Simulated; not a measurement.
The numbers below are computed, except where a source is named.
U4+, configuration [Rn] 5f2. Level of theory: Dirac Kohn-Sham, PBE, spin-unpolarised, spherical densities, finite nucleus; open shells fill j = l - 1/2 first; Fermi nuclear charge, rms radius 5.8571 fm (a radial shooting solver on a logarithmic mesh with Libxc functionals).

X-ray form factor f0, the Fourier transform of the density (f0(0) = 88):

sin(theta)/lambda (1/angstrom)  f0 (electrons)
0.05                                    87.143
0.1                                     84.733
0.15                                    81.193
0.2                                     77.046
0.25                                    72.756
0.3                                     68.635
0.4                                     61.389
0.5                                     55.402
0.6                                     50.290
0.8                                     41.887
1                                       35.438
1.25                                    29.245
1.5                                     24.357
2                                       17.735

Run time: the calculation behind this needed 0.25 s on one thread (processor not recorded).
